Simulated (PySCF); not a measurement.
**Inner-shell spinors of the heavy atoms in SMILES [N]#[Mo]([F])([F])[F], F3MoN**

Cartesian coordinates in Å; atom numbers follow the order of the lines, from 1:
```xyz
5

Mo    0.015   -0.022   -0.052
N     0.005   -0.048    1.559
F     1.795   -0.063   -0.510
F    -0.824    1.549   -0.506
F    -0.916   -1.526   -0.553
```

Level of theory for the core levels: PBE0/pcJ-1 (dyall-v2z on Mo), isolated molecule, finite nuclei, PBE0-D3(BJ)/def2-SVP geometry (PySCF 2.14.0).

Spinor energies are not binding energies: they lack relaxation and carry the functional's self-interaction error, while the splittings of deep shells compare well with spectra.

**Question.** List the spinor energies −ε of Mo1 between 25 eV and 9 keV with their spin–orbit splittings (2c X2C, spin–orbit coupling included (SNSO)).

**Answer.** 
| shell | −ε (eV) | splitting (eV) |
| --- | --- | --- |
| 2s | 2831.4 |  |
| 2p1/2 | 2602.7 | 106.32 |
| 2p3/2 | 2496.3 |  |
| 3s | 494.9 |  |
| 3p1/2 | 407.6 | 17.76 |
| 3p3/2 | 389.9 |  |
| 3d3/2 | 235.74 | 3.29 |
| 3d5/2 | 232.44 |  |
| 4s | 73.69 |  |
| 4p1/2 | 48.26 | 2.52 |
| 4p3/2 | 45.74 |  |

**Question.** What binding energies does ΔSCF with one localised hole give?

**Answer.** 
```json
{"atom": "Mo1", "line": "3d5/2", "binding energy (eV)": "239.80", "−ε less binding energy (eV)": "-7.36", "partner line (eV)": "3d3/2 243.10"}
```

−ε falls short of the binding energy where the functional's self-interaction lifts the orbital by more than relaxation lowers the ion. The partner line adds the orbital splitting. Absolute values are off by a few eV, shifts between compounds are better.

Timing: the PySCF run behind this (5 atoms in its input) took 3.3 min of wall time on one thread of Arm Neoverse N1, with a peak memory of 1 GiB. The host was shared, so the time is rough.
